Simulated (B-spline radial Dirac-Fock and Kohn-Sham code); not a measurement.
## The K-LL Auger spectrum of Pm³³⁺

System: the Pm³³⁺ ion, 1s2 2s2 2p6 3s2 3p6 3d10.

Model: multi-electron Dirac-Fock with separately optimised hole states, Breit and Lamb-shift corrections added in first order. Program: an atomic code on a B-spline grid. The two-hole levels come from diagonalising the Coulomb interaction among the jj configurations; intensities are independent-particle Coulomb rates. Kinetic energies are from the vacuum level. Correlation and solid-state effects are left out. The rates lack the Breit term, which in heavy atoms raises K-L1L1 and K-L1L2. Labels follow the leading weight; the literature often keeps the label of the LS limit.

```
kinetic energy (eV)  J  leading jj holes (weight)  leading LS term (weight)
            28844.1  0                L1L1 (0.99)                ¹S0 (0.99)
            29258.6  1                L1L2 (0.99)                ³P1 (0.58)
            29295.1  0                L1L2 (1.00)                ³P0 (1.00)
            29629.2  0                L2L2 (0.99)                ³P0 (0.64)
            29797.0  1                L1L3 (0.99)                ¹P1 (0.58)
            29859.4  2                L1L3 (1.00)                ³P2 (1.00)
            30201.8  2                L2L3 (1.00)                ¹D2 (0.69)
            30223.4  1                L2L3 (1.00)                ³P1 (1.00)
            30738.0  0                L3L3 (1.00)                ¹S0 (0.64)
            30777.6  2                L3L3 (1.00)                ³P2 (0.69)
```

The intensity is shared as follows: 30201.8 eV 40.6 %, 30777.6 eV 14.6 %, 29258.6 eV 14.0 %, 29797.0 eV 11.8 %, 28844.1 eV 9.5 %, 29859.4 eV 2.9 %, 29629.2 eV 2.6 %, 30738.0 eV 2.5 %, 29295.1 eV 1.5 %, 30223.4 eV 0.1 %.

The strongest line, by its leading LS label ¹D2, lies at 30201.8 eV. The mean weight of the leading component is 1.00 in jj and 0.78 in LS coupling, so jj labels describe these levels better.

Values without a named source are computed, but for edge energies of neutral atoms, which are taken from tables.
